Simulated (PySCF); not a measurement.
Static polarisabilities and like-pair C6 coefficients by linear response at wB97X-D/def2-SVPD (PySCF, frozen core in the response, non-relativistic, gas phase), PBE0-D3(BJ)/def2-SVP geometries, one conformer each; atomic units unless stated. Spin–orbit coupling is left out although an atom past zinc is present.

```tsv
label	species	α	C6
P	`Bc1ccc(B(F)F)cc1`	98.5	3512
Q	`[Si][Se]` [singlet]	57.8	893
R	`C=C(C#CC)B(O)O`	85.4	2725
S	`O=C(O)c1ncnc(Cl)n1`	85.1	3022
T	`c1cc(ccc1F)CC#N`	93.9	3501
U	`C=C[Si@@H]([AsH2])O[SiH3]`	113.4	4366
```

Task: Estimate the unlike-pair coefficients by the rule C6(AB) = 2·C6(AA)·C6(BB) / [C6(AA)·αB/αA + C6(BB)·αA/αB], and compare with the geometric mean, for PQ, PU, QR, QS, QT, QU, RS and RU.

Result: 
```csv
pair,combination rule,geometric mean,ratio
PQ,1751,1771,0.989
PU,3914,3916,1.000
QR,1538,1560,0.986
QS,1603,1643,0.976
QT,1734,1768,0.981
QU,1960,1975,0.993
RS,2866,2870,0.998
RU,3446,3450,0.999
```

The rule is exact for one-pole polarisabilities and never exceeds the geometric mean; the two meet where both partners have the same effective excitation energy. These unlike-pair values are estimates, not computed integrals.

Run times: 6 timed runs behind this (TDDFT wB97X-D/def2-SVPD; inputs of 2 to 16 atoms) took 3.1 s to 4 min of wall time each (median 86 s), on one thread of Arm Neoverse N1 (where recorded). Some hosts were shared with other jobs.
